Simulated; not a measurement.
An input meant for HgCl₂ (charge 0, triplet; atoms displaced at random, 0.03 Å in each coordinate).

```yaml
crystal:
  periodic: [false, false, false]
  atoms:
    - {symbol: Hg, position_ang: [-0.035413, -0.042376, -0.019815]}
    - {symbol: Cl, position_ang: [-0.057775, 0.003074, 2.307798]}
    - {symbol: Cl, position_ang: [0.065630, 0.042427, -2.322340]}
basis:
  gaussian: {orbitals: def2-mTZVPP}
magnetization: {spin_polarized: true, initial_magnetization: 2}
hamiltonian: {xc: {name: B2GP-PLYP}}
multiplicity: 3
output: {forces: true}
```

```sh
$ dft run in.yaml --threads 2 --pin off --events-out ev --progress --plain --max-ram 4352MiB
```

Output, abridged:

```
Error: YAML parse error: error: line 11 column 1: unknown field `multiplicity`, expected one of crystal, accuracy, basis, kpoints, hamiltonian, magnetization, projection, total_charge, correlation, batch, efield, external_charges, scf, relax, neb, saddle, md, ramp, phonons, dielectric, real_time, elastic, magnetic_configurations, gw, evaluate, workflow, output, checkpoint, execution
 9 | magnetization: {spin_polarized: true, initial_magnetization: 2}
10 | hamiltonian: {xc: {name: B2GP-PLYP}}
11 | multiplicity: 3
12 | output: {forces: true}
```

Problem. Something in this input is off. What?

Solution. The input holds a key that doesn't belong there (the spin goes under magnetization). The input was rejected before any iteration.

Cost: the run behind this (3 atoms in its input) lasted 0.05 s of wall time on 2 threads of Intel Xeon Platinum 8488C. The host was shared, so the time is rough. The program was a development build.
